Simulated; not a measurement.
Ideal-gas functions of F₂H₃Si₂ (`F[SiH][SiH2]F`) radical at 400 K and 1 bar, from a frequency run at PBE0-D4/def2-TZVP.

Molar mass 97.19 g/mol, point group C1 (symmetry number 1), electronic degeneracy 2, moments of inertia 39.637, 252.651, 282.075 u Å². Harmonic wavenumbers (cm⁻¹, unscaled): 35, 121, 216, 386, 436, 608, 715, 768, 836, 863, 894, 948, 2183, 2211, 2236.

Use S(trans) = R[1.5 ln M + 2.5 ln T − 1.1517]; rotational temperatures θ = 24.2544 K / I; S(rot) = R[ln(√π/σ · √(T³/θAθBθC)) + 1.5]; for each mode x = 1.438777 ν̃/T, S = R[x/(eˣ − 1) − ln(1 − e⁻ˣ)] and H = RT x/(eˣ − 1); 1 cm⁻¹ = 0.0119627 kJ/mol; R = 8.31446 J/(mol·K).

By hand: the entropy, in J/(mol·K).

Translation 172.0. Rotation: θ = 0.6119, 0.096, 0.086 K, giving 113.9. Vibration, mode by mode: 25.55, 15.30, 10.62, 6.22, 5.38, 3.29, 2.43, 2.09, 1.72, 1.59, 1.46, 1.25, 0.03, 0.03, 0.02, in all 77.0. Electronic 5.8. Sum 368.7 J/(mol·K).

By hand: H − E and G − E in kJ/mol, counted from the electronic energy.

Zero-point energy ½ × 13456 × 0.0119627 = 80.5; thermal vibration 15.0; translation, rotation and pV give 4 RT = 13.3. H − E = 108.8 kJ/mol, and G − E = 108.8 − 400 × 368.7/1000 = -38.7 kJ/mol.

Vibration gives 21 % of the entropy, 40.8 J/(mol·K) of it from the modes under 150 cm⁻¹: soft modes count most, and the harmonic formula is weakest for them. The sum counts one conformer and one mirror image; others add a mixing term.

Wall-clock times of runs on this molecule (7 atoms): PBE0-D4/def2-TZVP relaxation, 8.5 s; PBE0-D4/def2-TZVP vibrational analysis, 24 s. They ran on 4 threads of AMD EPYC 9R45. The hosts were shared, so the times are rough. The program was a development build.
